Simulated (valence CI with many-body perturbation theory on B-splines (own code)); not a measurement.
Values are calculated unless marked as measured or tabulated.
Es57+: what each term of the Hamiltonian does

Method: configuration interaction combined with many-body perturbation theory (CI+MBPT): six valence electrons over a frozen Dirac-Fock core [Kr], a basis of 7 s, 7 p, 8 d, 6 f, 4 g, 1 h functions for each j, with the one-electron correlation potential Σ1, the two-electron term Σ2, the three-electron term Σ3, Breit, model QED; selected CI, second order for the rest, scaled by the run's own slope (own B-spline code, finite nucleus).

The last digits are not significant, and no measured levels were compared; by estimate large intervals hold to a few tenths of a per cent, small ones and those within an open d or f shell to about a per cent. Among the levels kept, up to 690 cm⁻¹ of a level comes from second order outside the variational space, and about a tenth of that is noise between levels of different J, which matters for small intervals. The list stops below the first excitations out of the core. Only levels of the ground parity were solved; by the run's estimate the other parity begins above the list, which can be wrong where configurations are misplaced.

Each rung adds one term. CI alone is the Dirac-Coulomb CI over the frozen core; QED comes last and gives the full result, which names the levels. Energies are above (4d3/2^4 4d5/2^2) J=4 on the same rung, in cm⁻¹.

Levels are named by their leading jj configuration (3d3/2^4 stands for four electrons in 3d with j = 3/2), which in mixed levels can hold well under half, so a name can repeat and another be missing. Letters in brackets count levels of one name in rising energy.

```tsv
Level	CI alone	Σ1	Σ2	Σ3	Breit	QED	Full
(4d3/2^4 4d5/2^2) J=2	35877	+4	+317	-1259	+1490	+2	36429
(4d3/2^4 4d5/2^2) J=0	126428	+17	+3096	-2576	+3083	+14	130062
(4d3/2^3 4d5/2^3) J=3 [a]	633953	+1749	+4220	+88	-9454	+1534	632090
(4d3/2^3 4d5/2^3) J=4 [a]	639266	+1745	+3193	-27	-10474	+1524	635227
(4d3/2^3 4d5/2^3) J=1 [a]	655642	+1747	+5492	-705	-8359	+1530	655346
(4d3/2^3 4d5/2^3) J=5	684542	+1762	+989	-958	-12800	+1524	675059
(4d3/2^3 4d5/2^3) J=6	690446	+1772	+15	-1009	-14641	+1523	678106
(4d3/2^3 4d5/2^3) J=2 [a]	712662	+1754	+2945	-2697	-9685	+1526	706505
(4d3/2^3 4d5/2^3) J=3 [b]	722170	+1763	+2113	-1878	-10645	+1529	715051
(4d3/2^3 4d5/2^3) J=0	757780	+1756	+1061	-2596	-9606	+1512	749908
(4d3/2^3 4d5/2^3) J=1 [b]	784654	+1769	+2048	-3090	-7914	+1529	778996
(4d3/2^3 4d5/2^3) J=4 [b]	792119	+1779	+1572	-3349	-11005	+1535	782650
(4d3/2^3 4d5/2^3) J=3 [c]	795544	+1768	+1106	-3395	-9582	+1525	786964
(4d3/2^3 4d5/2^3) J=2 [b]	794083	+1783	+2275	-3191	-9308	+1544	787187
(4d3/2^2 4d5/2^4) J=2 [a]	1294400	+3485	+9248	-1300	-18874	+3061	1290020
(4d3/2^2 4d5/2^4) J=0 [a]	1304010	+3475	+10285	-946	-18026	+3040	1301830
(4d3/2^2 4d5/2^4) J=4 [a]	1328660	+3494	+7164	-1838	-21341	+3054	1319190
(4d3/2^2 4d5/2^4) J=3 [a]	1337590	+3488	+6869	-1762	-19972	+3049	1329260
(4d3/2^2 4d5/2^4) J=5	1354990	+3513	+5272	-1853	-23235	+3056	1341740
```

The middle columns are the shifts that each term adds.

Question: How does the ionisation energy move along the ladder, and which term matters most?

Answer: CI alone 3611.9, + Σ1 3614.8, + Σ2 3619.5, + Σ3 3619.4, + Breit 3617.3, + QED 3617.4 eV. The largest step is Σ2, 4.7 eV. NIST lists 3616 ± 6 eV (theoretical).

Time and hardware: the run behind this took 21 min (wall time) on one thread of Intel Xeon at 2.3 GHz. The host was shared with other jobs, which can slow a run.
